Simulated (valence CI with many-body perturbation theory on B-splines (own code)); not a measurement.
# Which ion has this spectrum?

A relativistic CI+MBPT calculation for an atom or ion with 23 electrons gives these levels (eV):

```csv
J,Parity,E,g
5/2,even,0.00,1.23
5/2,even,137.80,1.31
7/2,even,151.08,1.16
11/2,even,151.76,1.08
3/2,even,154.17,1.11
9/2,even,159.67,1.12
5/2,even,165.13,1.12
7/2,even,170.11,1.06
1/2,even,171.70,1.72
3/2,even,194.20,0.80
5/2,even,287.45,1.33
11/2,even,297.87,1.09
7/2,even,298.36,1.20
9/2,even,300.66,1.13
```

The energies are calculated, and their last digits are not significant.

(1) Which is it?
A. Fr64+
B. Rn63+
C. Ra65+
D. At62+

Answers

(1) A. Fr64+, ground level (3d3/2^4 3d5/2) J=5/2.

The calculation behind this took 44 s (wall time) on one thread of Intel Xeon at 2.3 GHz. The host was shared with other jobs, which can slow a run.
